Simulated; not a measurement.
Values are calculated unless marked as measured or tabulated.
Coulomb parameter of the 5f shell of the mendelevium ion Md2+ in the model configuration [Rn] 5f12 6d1, as a second difference U = [E(n + 0.25) + E(n - 0.25) - 2 E(n)] / (0.25)^2 with all orbitals relaxed. "Bare": the charge of the atom changes with n. "Screened": the 6d shell takes up the change at fixed total charge, which measures U(5f,5f) + U(6d,6d) - 2 U(5f,6d). Code: a radial shooting solver on a logarithmic mesh with Libxc functionals. Model: scalar-relativistic Kohn-Sham, PBE, spin-unpolarised, spherical densities, finite nucleus; Fermi nuclear charge, rms radius 5.89 fm (estimated from 0.836 A^(1/3) + 0.57 fm). Estimate both.

Answer. U(bare) = 14.804 eV, U(screened by 6d) = 3.332 eV, against the Slater integral F0(5f,5f) = 23.873 eV with frozen orbitals.

Timing: 5 timed runs behind this took 0.24 to 0.25 s of wall time each (median 0.24 s), on one thread (processor not recorded).
